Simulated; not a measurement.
Question: Name a neutral molecule of C, S, Si and H with HOMO–LUMO gap (ωB97M-V/def2-TZVPP) between 10.45 and 10.75 eV and HOMO energy (PBE0/def2-TZVPP) between -6.95 and -6.65 eV (PBE0-D4/def2-TZVP geometry).

Answer: `C[SiH2]CSS` (10.48 eV, -6.81 eV); `CC1[SiH2]S1` (10.47 eV, -6.93 eV); `C1CS[SiH2]1` (10.48 eV, -6.79 eV); `CS[SiH]1CC1` (10.49 eV, -6.66 eV); `CC1C[SiH2]S1` (10.60 eV, -6.77 eV); `C1[SiH2]SCS1` (10.47 eV, -6.67 eV). Other molecules can fit too; these were computed, each in one conformer that needn't be the lowest.

Wall-clock times of runs on species here: PBE0-D4/def2-TZVP vibrational analysis (3 runs), 3.2 to 3.6 min each. They ran on 2 to 4 threads of Arm Neoverse V1 or Arm Neoverse V2. Shared hosts; development build.
